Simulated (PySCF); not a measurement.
Computed structure and properties of [NoSF]−

System: [NoSF]− (singlet); start: template (Cs). Method: PySCF 2.14.0, RKS PBE0, No Stuttgart RSC 1997 with ECP60, S def2-SVP, F def2-SVP; non-relativistic Hamiltonian with scalar-relativistic core potentials where named; density fitting; no spin-orbit coupling.

Input of the relaxation:

```python
mol = gto.M(atom='''
No    -0.10960     0.00000    -0.15917
S      2.14650     0.00000     0.85053
F     -2.11760     0.00000     0.73943''',
    basis={'No': 'Stuttgart RSC 1997', 'S': 'def2-SVP', 'F': 'def2-SVP'},
    ecp={'No': 'Stuttgart RSC 1997'},
    charge=-1, spin=0)
mf = dft.RKS(mol, xc='PBE0')
mf.grids.atom_grid = (50, 194)  # f atoms: unpruned, at least (60, 302)
mf = mf.density_fit()  # fitting sets: No AutoAux, S def2-universal-JKFIT, F def2-universal-JKFIT
mf.conv_tol = 1e-08; mf.max_cycle = 55
mf.kernel(dm0)  # dm0: converged density of the start geometry
# quasi-Newton relaxation in Cartesian coordinates to a largest gradient under 0.00045 Eh/bohr, steps kept in the point group
```

Run from Python with OMP_NUM_THREADS=2; the lines above give its settings. Where DIIS fails, smearing, a level shift and second-order steps follow.
It took 27 s on 2 threads of Arm Neoverse V2 (shared host), from the converged density of the start.

Course of the relaxation:

| step | energy above end (eV) | largest force component within the symmetry (eV/Å) |
| --- | --- | --- |
| 0 | 0.0575 | 0.735 |
| 1 | 0.0185 | 0.347 |
| 2 | 0.0010 | 0.127 |
| 3 | 0.0002 | 0.065 |
| 4 | 0.0000 | 0.004 |

Relaxed geometry (Cs):

```xyz
3

No   -0.1411    0.0000   -0.2693
S     2.0367    0.0000    0.9056
F    -1.9764    0.0000    0.7945
```

| contact | Å |
| --- | --- |
| No1–S2 (S) | 2.475 |
| No1–F3 (F) | 2.121 |

On the finer grid (75, 302):

```yaml
HOMO: -0.12 eV
LUMO: 1.44 eV
Dipole_about_the_centre_of_mass: 9.52 D
Set_of_Mulliken_populations_of_No1_outside_the_core_potential: s 4.60, p 12.17, d 10.98, f 13.96
D3_BJ_dispersion_energy_not_in_the_energies: -0.046 eV
```

| atom | Mulliken (e) | Löwdin (e) | spin (e) |
| --- | --- | --- | --- |
| No1 | 0.29 | -0.08 | 0.00 |
| S2 | -0.75 | -0.49 | 0.00 |
| F3 | -0.55 | -0.43 | 0.00 |

The gap is small, and the closed shell wasn't tested for a lower spin-broken solution.

On the grid (50, 194), as all that follows. Harmonic modes: a minimum; lowest 109 cm⁻¹ (negative: unstable), highest 452 cm⁻¹, zero-point energy 0.055 eV.

Rigid scan of S along the line from its metal:

(distance to S2 (Å), energy (eV)): (2.17, 0.709), (2.27, 0.276), (2.37, 0.061), (2.47, 0.000), (2.57, 0.046), (2.67, 0.166), (2.77, 0.333), (2.92, 0.634)

Taking off one F (charge -1, singlet; the rest: singlet) in vacuum, both parts rigid, costs 5.09 eV; the small basis without counterpoise inflates it.

Rigid scan of F along the line from its metal:

distance to F3 (Å), energy (eV) and a bar:
```
     1.82      0.974 ##########
     1.92      0.365 ####
     2.02      0.078 #
     2.12      0.000 
     2.22      0.056 #
     2.32      0.197 ##
     2.52      0.600 ######
     2.82      1.278 ##############
     3.22      2.086 ######################
     3.72      2.812 ##############################
```

One start shape was tried, so this needn't be the lowest isomer.

No other spin state of this charge was computed.
